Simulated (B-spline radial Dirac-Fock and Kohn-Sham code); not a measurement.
# Subshell cross sections of Lr⁺, photon energy 4440 eV

System: Lr⁺ in the configuration 1s2 2s2 2p6 3s2 3p6 3d10 4s2 4p6 4d10 4f14 5s2 5p6 5d10 5f14 6s2 6p6 6d2 (not the ground configuration).

Calculated with a B-spline atomic structure program, using Dirac-Hartree-Slater photoionisation with all multipoles and Dirac-Fock thresholds. The asymmetry parameter β is from the dipole term alone. Kinetic energies are from the vacuum level. Open shells are spread statistically over j, without multiplet splitting.

The last column is dσ/dΩ = σ/(4π) · [1 + β P₂(cos θ)] at θ = 0° from the polarisation vector of linearly polarised light.

```
  subshell  electrons  binding (eV)  kinetic (eV)  σ (kb)     β  dσ/dΩ (kb/sr)
   N1 (4s)          2        2195.4        2244.6    6.86  1.43           1.33
N2 (4p1/2)          2        1983.1        2456.9    7.98  1.47           1.57
N3 (4p3/2)          4        1536.4        2903.6    25.8  1.42           4.97
N4 (4d3/2)          4        1205.5        3234.5    31.2  1.24           5.57
N5 (4d5/2)          6        1127.6        3312.4       ?     ?              ?
N6 (4f5/2)          6         690.5        3749.5    21.1  1.09           3.50
N7 (4f7/2)          8         669.1        3770.9    25.8  1.06           4.23
   O1 (5s)          2         530.1        3909.9    2.26  1.52          0.453
O2 (5p1/2)          2         439.6        4000.4    2.55  1.65          0.538
O3 (5p3/2)          4         323.3        4116.7    7.00  1.55           1.42
O4 (5d3/2)          4         189.9        4250.1    6.77  1.37           1.28
O5 (5d5/2)          6         172.6        4267.4    9.04  1.43           1.75
O6 (5f5/2)          6         22.56        4417.4    2.71  1.11          0.455
O7 (5f7/2)          8         19.98        4420.0    3.22  1.08          0.532
   P1 (6s)          2         85.12        4354.9   0.486  1.54         0.0981
P2 (6p1/2)          2         55.59        4384.4   0.462  1.68         0.0986
P3 (6p3/2)          4         36.41        4403.6    1.03  1.58          0.211
P4 (6d3/2)        0.8          9.63        4430.4  0.0699  1.39         0.0133
P5 (6d5/2)        1.2          9.27        4430.7  0.0794  1.44         0.0154
```

Task: What are σ and β for N5 (4d5/2)?

Result: σ = 42.8 kb, the largest of all subshells and 22 % of the total, and β = 1.36, which gives dσ/dΩ = 8.03 kb/sr.
